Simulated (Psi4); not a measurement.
C₄H₁₄AlNSi (SMILES C[SiH2][N](C)[Al]([CH3])[CH3]), singlet, at a GFN2-xTB geometry (such geometries of metal compounds can be far from the true shape), atoms displaced at random by about 0.03 Å a coordinate; TPSS/STO-3G, gradient in Psi4 1.11.

Here is a job for Psi4.
```
memory 2 GB

molecule mol {
0 1
  Si    1.342934    1.038490    0.776142
  C     2.994279    0.933518   -0.221485
  N     0.331141   -0.337176    0.329937
  C     0.914341   -1.644880    0.599775
  Al   -1.350537   -0.294530   -0.370540
  C    -2.153101   -1.948261   -1.041524
  C    -2.295105    1.506059   -0.465394
  H     1.589128    0.971412    2.149349
  H     0.585500    2.290170    0.451319
  H     2.836554    0.920086   -1.265799
  H     3.652923    0.078935    0.126359
  H     3.560726    1.861835    0.029705
  H     1.768773   -1.783543    0.004168
  H     0.233297   -2.408508    0.263836
  H     1.181664   -1.803541    1.600084
  H    -2.476791   -2.666981   -0.325485
  H    -1.541374   -2.522325   -1.765072
  H    -3.071245   -1.714645   -1.633284
  H    -1.907126    2.145780   -1.146905
  H    -2.316382    1.960560    0.620779
  H    -3.362324    1.317977   -0.732067
symmetry c1
no_reorient
no_com
}

set basis sto-3g
set reference rks

gradient('tpss')
print_variables()
```

The log (banner, timings and long lists left out):

```
gradient() will perform analytic gradient computation.

   => Loading Basis Set <=

    Name: STO-3G
    Role: ORBITAL
    Keyword: BASIS

         ---------------------------------------------------------
                                   SCF
               by Justin Turney, Rob Parrish, Andy Simmonett
                          and Daniel G. A. Smith
                              RKS Reference
         ---------------------------------------------------------

  ==> Geometry <==

    Molecular point group: c1
    Full point group: C1

    Geometry (in Angstrom), charge = 0, multiplicity = 1:

       Center              X                  Y                   Z               Mass
    ------------   -----------------  -----------------  -----------------  -----------------
         SI           1.342934000000     1.038490000000     0.776142000000    27.976926534650
         C            2.994279000000     0.933518000000    -0.221485000000    12.000000000000
         N            0.331141000000    -0.337176000000     0.329937000000    14.003074004430
         C            0.914341000000    -1.644880000000     0.599775000000    12.000000000000
         AL          -1.350537000000    -0.294530000000    -0.370540000000    26.981538530000
         C           -2.153101000000    -1.948261000000    -1.041524000000    12.000000000000
         C           -2.295105000000     1.506059000000    -0.465394000000    12.000000000000
         H            1.589128000000     0.971412000000     2.149349000000     1.007825032230
         H            0.585500000000     2.290170000000     0.451319000000     1.007825032230
         H            2.836554000000     0.920086000000    -1.265799000000     1.007825032230
         H            3.652923000000     0.078935000000     0.126359000000     1.007825032230
         H            3.560726000000     1.861835000000     0.029705000000     1.007825032230
         H            1.768773000000    -1.783543000000     0.004168000000     1.007825032230
         H            0.233297000000    -2.408508000000     0.263836000000     1.007825032230
         H            1.181664000000    -1.803541000000     1.600084000000     1.007825032230
         H           -2.476791000000    -2.666981000000    -0.325485000000     1.007825032230
         H           -1.541374000000    -2.522325000000    -1.765072000000     1.007825032230
         H           -3.071245000000    -1.714645000000    -1.633284000000     1.007825032230
         H           -1.907126000000     2.145780000000    -1.146905000000     1.007825032230
         H           -2.316382000000     1.960560000000     0.620779000000     1.007825032230
         H           -3.362324000000     1.317977000000    -0.732067000000     1.007825032230

  Running in c1 symmetry.

  Rotational constants: A =      0.08141  B =      0.03337  C =      0.02623 [cm^-1]
  Rotational constants: A =   2440.51696  B =   1000.29463  C =    786.30344 [MHz]
  Nuclear repulsion =  437.359734154985574

  Charge       = 0
  Multiplicity = 1
  Electrons    = 72
  Nalpha       = 36
  Nbeta        = 36

  ==> Algorithm <==

  SCF Algorithm Type is DF.
  DIIS enabled.
  MOM disabled.
  Fractional occupation disabled.
  Guess Type is SAD.
  Energy threshold   = 1.00e-08
  Density threshold  = 1.00e-08
  Integral threshold = 1.00e-12

  ==> Primary Basis <==

  Basis Set: STO-3G
    Blend: STO-3G
    Number of shells: 39
    Number of basis functions: 57
    Number of Cartesian functions: 57
    Spherical Harmonics?: true
    Max angular momentum: 1

  ==> DFT Potential <==

   => LibXC <=

    Version 7.1.2
    S. Lehtola, C. Steigemann, M. J. T. Oliveira, and M. A. L. Marques,  SoftwareX 7, 1–5 (2018) (10.1016/j.softx.2017.11.002)

   => Composite Functional: TPSS <=

    TPSS Meta-GGA XC Functional

    J. Tao, et al., Phys. Rev. Lett., 91, 146401, 2003

    Deriv               =              1
    GGA                 =           TRUE
    Meta                =           TRUE

    Exchange Hybrid     =          FALSE
    MP2 Hybrid          =          FALSE

   => Exchange Functionals <=

    1.0000   XC_MGGA_X_TPSS

   => Correlation Functionals <=

    1.0000   XC_MGGA_C_TPSS

   => LibXC Density Thresholds  <==

    XC_MGGA_C_TPSS:  1.00E-15
    XC_MGGA_X_TPSS:  1.00E-15

   => Molecular Quadrature <=

    Radial Scheme          =       TREUTLER
    Pruning Scheme         =           NONE
    Nuclear Scheme         =       TREUTLER

    Blocking Scheme        =         OCTREE
    BS radius alpha        =              1
    Pruning alpha          =              1
    Radial Points          =             75
    Spherical Points       =            302
    Total Points           =         442150
    Total Blocks           =           3243
    Max Points             =            256
    Max Functions          =             53
    Weights Tolerance      =       1.00E-15

   => Loading Basis Set <=

    Name: (STO-3G AUX)
    Role: JKFIT
    Keyword: DF_BASIS_SCF

  ==> Integral Setup <==

  SCF_SUBTYPE=INCORE selected. In-core MEM_DF algorithm will be used.
  Using in-core AOs.

  ==> MemDFJK: Density-Fitted J/K Matrices <==

    J tasked:                   Yes
    K tasked:                    No
    wK tasked:                   No
    Algorithm:                 Core
    Schwarz Cutoff:           1E-12
    Mask sparsity (%):       3.3857
    Fitting Condition:        1E-10

   => Auxiliary Basis Set <=

  Basis Set: (STO-3G AUX)
    Blend: DEF2-UNIVERSAL-JKFIT
    Number of shells: 285
    Number of basis functions: 885
    Number of Cartesian functions: 1039
    Spherical Harmonics?: true
    Max angular momentum: 4

  Minimum eigenvalue in the overlap matrix is 2.0636500071E-01.
  Reciprocal condition number of the overlap matrix is 8.5397482913E-02.
    Using symmetric orthogonalization.

  ==> Pre-Iterations <==

  SCF Guess: Superposition of Atomic Densities via on-the-fly atomic UHF (no occupation information).

   -------------------------
[...]
  @DF-RKS Final Energy:  -738.82692280580682
    Total Energy =                       -738.8269228058068165
[...]
         SI           1.342934000000     1.038490000000     0.776142000000    27.976926534650
         C            2.994279000000     0.933518000000    -0.221485000000    12.000000000000
         N            0.331141000000    -0.337176000000     0.329937000000    14.003074004430
         C            0.914341000000    -1.644880000000     0.599775000000    12.000000000000
         AL          -1.350537000000    -0.294530000000    -0.370540000000    26.981538530000
         C           -2.153101000000    -1.948261000000    -1.041524000000    12.000000000000
         C           -2.295105000000     1.506059000000    -0.465394000000    12.000000000000
         H            1.589128000000     0.971412000000     2.149349000000     1.007825032230
         H            0.585500000000     2.290170000000     0.451319000000     1.007825032230
         H            2.836554000000     0.920086000000    -1.265799000000     1.007825032230
         H            3.652923000000     0.078935000000     0.126359000000     1.007825032230
         H            3.560726000000     1.861835000000     0.029705000000     1.007825032230
         H            1.768773000000    -1.783543000000     0.004168000000     1.007825032230
         H            0.233297000000    -2.408508000000     0.263836000000     1.007825032230
         H            1.181664000000    -1.803541000000     1.600084000000     1.007825032230
         H           -2.476791000000    -2.666981000000    -0.325485000000     1.007825032230
         H           -1.541374000000    -2.522325000000    -1.765072000000     1.007825032230
         H           -3.071245000000    -1.714645000000    -1.633284000000     1.007825032230
         H           -1.907126000000     2.145780000000    -1.146905000000     1.007825032230
         H           -2.316382000000     1.960560000000     0.620779000000     1.007825032230
         H           -3.362324000000     1.317977000000    -0.732067000000     1.007825032230

  Nuclear repulsion =  437.359734154985574

  ==> Basis Set <==

  Basis Set: STO-3G
    Blend: STO-3G
    Number of shells: 39
    Number of basis functions: 57
    Number of Cartesian functions: 57
    Spherical Harmonics?: true
    Max angular momentum: 1

  ==> DFJKGrad: Density-Fitted SCF Gradients <==

    Gradient:                    1
    J tasked:                  Yes
    K tasked:                   No
    wK tasked:                  No
    Integrals threads:           1
    Schwarz Cutoff:          1E-12
    Fitting Condition:       1E-10

   => Auxiliary Basis Set <=

  Basis Set: (STO-3G AUX)
    Blend: DEF2-UNIVERSAL-JKFIT
    Number of shells: 285
    Number of basis functions: 885
    Number of Cartesian functions: 1039
    Spherical Harmonics?: true
    Max angular momentum: 4

  ==> DFT Potential <==

   => LibXC <=

    Version 7.1.2
    S. Lehtola, C. Steigemann, M. J. T. Oliveira, and M. A. L. Marques,  SoftwareX 7, 1–5 (2018) (10.1016/j.softx.2017.11.002)

   => Composite Functional: TPSS <=

    TPSS Meta-GGA XC Functional

    J. Tao, et al., Phys. Rev. Lett., 91, 146401, 2003

    Deriv               =              1
    GGA                 =           TRUE
    Meta                =           TRUE

    Exchange Hybrid     =          FALSE
    MP2 Hybrid          =          FALSE

   => Exchange Functionals <=

    1.0000   XC_MGGA_X_TPSS

   => Correlation Functionals <=

    1.0000   XC_MGGA_C_TPSS

   => LibXC Density Thresholds  <==

    XC_MGGA_C_TPSS:  1.00E-15
    XC_MGGA_X_TPSS:  1.00E-15

   => Molecular Quadrature <=

    Radial Scheme          =       TREUTLER
    Pruning Scheme         =           NONE
    Nuclear Scheme         =       TREUTLER

    Blocking Scheme        =         OCTREE
    BS radius alpha        =              1
    Pruning alpha          =              1
    Radial Points          =             75
    Spherical Points       =            302
    Total Points           =         442150
    Total Blocks           =           3243
    Max Points             =            256
    Max Functions          =             53
    Weights Tolerance      =       1.00E-15

  -Total Gradient:
     Atom            X                  Y                   Z
    ------   -----------------  -----------------  -----------------
       1        0.009891333276    -0.005489339462     0.045946356637
       2       -0.012697739355    -0.009073905460    -0.068999130805
       3        0.055851388793    -0.032966629469     0.014392361394
       4        0.025775581484    -0.008056905305     0.030730022505
       5       -0.012131741874    -0.022223906441    -0.005036697655
       6        0.001028488263    -0.024691964241     0.033381901181
       7        0.032668424071     0.086713842232    -0.101026052079
       8       -0.010244698305    -0.002465320912    -0.029312647578
       9       -0.013799359986     0.018432141769    -0.005047581872
      10        0.004202461147     0.005710208453     0.037925231733
      11        0.016619059124    -0.013730655519     0.012291503828
      12        0.001518451051     0.006870818014     0.006216146774
      13       -0.050688917172     0.010487053097     0.025221981882
      14        0.017212923135     0.021882886859    -0.001112342192
      15       -0.012168113895     0.010943930495    -0.055626410501
      16        0.006703904252     0.018261227333    -0.027971319536
      17       -0.006465509043    -0.004882389051    -0.004322042314
      18       -0.005509230310    -0.002679732309    -0.006595903289
      19       -0.035550018839    -0.059812661534     0.052661315226
      20       -0.003806613428     0.010635508779     0.047341450158
      21       -0.008505011848    -0.003854491146    -0.001318313861

  Variable Map:
  ----------------------------------------------------------------------------
[...]
  Array Variable Map:
  ----------------------------------------------------------------------------
[...]
[...]
```
